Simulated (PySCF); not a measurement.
Correlation energy of Rn (radon, neutral)

[Rn], closed-shell 1S. All numbers are calculated (PySCF 2.14, scalar relativity by spin-free X2C-1e, in ANO-RCC-VTZP). Frozen: [Kr] 4d10 4f14; 26 electrons correlated.

| level | correlation energy (mhartree) |
| --- | --- |
| CCSD | -744.37 |
| (T) | -18.58 |
| CCSD(T) | -762.95 |

Diagnostics: T1 = 0.0041, D1 = 0.0169, largest double amplitude 0.041.

Cost of the coupled-cluster step: roughly 12 core-seconds, for 26 correlated electrons.
